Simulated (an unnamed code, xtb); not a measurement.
Relative energy of two isomers of C4H5BrO2Si

Structure X: `[SiH3]Oc1ccc(Br)o1`, a singlet. Structure Y: `Br[SiH2]Oc1ccoc1`, a singlet. Both are isolated molecules in the gas phase, relaxed with PBE0-D3(BJ)/def2-SVP, each in the lowest conformer that the search found.

Problem. Estimate which is lower in electronic energy at CCSD(T)/def2-SVP + ΔMP2/def2-TZVPP, and by roughly how much.

Solution. The CCSD(T)/def2-SVP + ΔMP2/def2-TZVPP calculation puts structure Y lower, by 1.462 eV.

Level by level:

```
                             level              geometry  E(Y) − E(X) (eV)  departure from the last row (eV)  job, with rough time for the two
                          GFN2-xTB              GFN2-xTB              −1.176                            +0.286                      optimisation
                         HF/STO-3G              GFN2-xTB              −0.880                            +0.582               single point, 1.6 s
                r2SCAN-D4/def2-SVP              GFN2-xTB              −1.439                            +0.023               single point, 6.2 s
              PBE0-D3(BJ)/def2-SVP  PBE0-D3(BJ)/def2-SVP              −1.464                            −0.002             optimisation, 2.7 min
                       HF/def2-SVP  PBE0-D3(BJ)/def2-SVP              −1.549                            −0.088           part of the CCSD(T) run
                      MP2/def2-SVP  PBE0-D3(BJ)/def2-SVP              −1.463                            −0.001           part of the CCSD(T) run
                  CCSD(T)/def2-SVP  PBE0-D3(BJ)/def2-SVP              −1.445                            +0.017                      single point
CCSD(T)/def2-SVP + ΔMP2/def2-TZVPP  PBE0-D3(BJ)/def2-SVP              −1.462                                               single point, 4.1 min
```

As drawn, Y has 1 Br–Si, 1 C–H in place of 1 C–Br, 1 Si–H.

The levels shown agree on the order. The largest departure from CCSD(T)/def2-SVP + ΔMP2/def2-TZVPP is that of HF/STO-3G, 0.582 eV. The last row adds to CCSD(T) the change of the MP2 difference between the two basis sets, here −0.017 eV.

With thermal terms from frequencies at re-optimised GFN2-xTB minima (ideal gas, soft modes damped towards free rotors, one conformer each, 298.15 K, 1 atm): the zero-point term adds +0.112 eV; ΔH is −1.359 and ΔG −1.341 eV.

The correlated steps freeze 20 core orbitals; the filled d shell of Br is correlated, in a basis made for valence electrons. Run with the unnamed code, xtb 6.7.1; the last row on 2 threads of Intel(R) Xeon(R) Processor @ 2.70GHz on a shared host.
